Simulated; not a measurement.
Reaction (ligand exchange at the Si–C bond): `FCCC[SiH3]` + `[OH][Ge][O][SiH3]` → `[SiH3][O][Ge][O][SiH3]` + `CCCF`

Computed with an electronic-structure code on PBE0-D4/def2-TZVP structures; ΔE is electronic, products minus reactants. CCSD(T)/CBS is the MP2 limit (def2-TZVPP, def2-QZVPP) plus CCSD(T) − MP2 in def2-TZVPP, frozen cores. Functionals use def2-TZVPP. B3LYP here is the variant with VWN-RPA as its local correlation; programs differ in this. For Ge outer-core shells are correlated without core-valence functions, which leaves a few kJ/mol of doubt a bond. Scalar relativity is left out up to krypton. One conformer a species, not always the lowest.

CCSD(T)/CBS gives -1.11 eV.

Task: Another level gave -1.12 eV. Which?
A. PBE-D4/def2-TZVPP
B. PBE0/def2-TZVPP
C. ωB97M-V/def2-TZVPP
D. B3LYP/def2-TZVPP

Result: D. B3LYP -1.12, PBE-D4 -0.96, ωB97M-V -1.08, PBE0 -1.00 eV.

Largest T1 diagnostic among the species: 0.015.

In def2-TZVPP, CCSD(T) changes the Hartree–Fock value by +0.21 eV (the triples alone add +0.03 eV) and MP2 changes it by +0.20 eV. From PBE to PBE0 (25 % exact exchange), in def2-TZVPP and without D4, ΔE moves by −0.06 eV.

CCSD(T)/CBS has its own doubt, a few kJ/mol and more with outer-core shells, so smaller differences from it don't rank the levels.

Wall-clock times of runs on species here: PBE0-D4/def2-TZVP vibrational analysis (3 runs), 71 s to 2.3 min each. They ran on 2 to 4 threads of various AMD EPYC, Arm Neoverse and Intel Xeon processors, plus one NVIDIA H100 GPU for one of the runs. Shared hosts and GPUs; development build.
